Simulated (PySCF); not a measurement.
Species: C2H10GaN.
Bonds: C1–N2, N2–C3, N2–Ga4. Hydrogens: H5, H6, H7 on C1; H8 on N2; H9, H10, H11 on C3; H12, H13, H14 on Ga4.

Level of theory: PySCF 2.14.0, PBE0-D3(BJ)/def2-SVP geometry optimisation, gas phase.

Task: How far are the bound atoms from Ga4?

Result: 4 atoms: H13 1.585 Å, H14 1.585 Å, H12 1.586 Å, N2 2.140 Å. The nearest atom not counted as bound is H8, at 2.58 Å.

Task: List the angles at Ga4.

Result: 
| angle | degrees | distance of the outer atoms (Å) |
| --- | --- | --- |
| H13–Ga4–H14 | 117.8 | 2.72 |
| H12–Ga4–H13 | 117.8 | 2.72 |
| H12–Ga4–H14 | 117.7 | 2.71 |
| N2–Ga4–H13 | 98.9 | 2.85 |
| N2–Ga4–H12 | 98.9 | 2.85 |
| N2–Ga4–H14 | 98.1 | 2.84 |

Task: What is the shape at Ga4?

Result: Distorted tetrahedral: angles from 98.1° to 117.8°; τ4 = (360° − α − β)/141° = 0.88 with α and β the two widest (0 for a square, 1 for a tetrahedron).

Task: What are the other bond lengths?

Result: C1–N2, N2–C3 1.462 Å; C1–H5 and 5 like bonds 1.100 Å; N2–H8 1.021 Å.

Task: Give some angles away from the centre.

Result: C1–N2–C3 112.9°, C1–N2–Ga4 111.1°.

Task: What are the rotational constants (commonest isotopes, rigid rotor)?

Result: A = 7691, B = 2536, C = 2083 MHz: an asymmetric top.

Point group: Cs (tolerance 0.08 Å). Charge 0, singlet. Stationary, but not proved a minimum.

The run took 39 s on one thread, Arm Neoverse V1 (aarch64), shared host with 32 logical CPUs at a one-minute load of 20, and the process peaked at 0.53 GiB of memory. These figures are those of the optimisation.
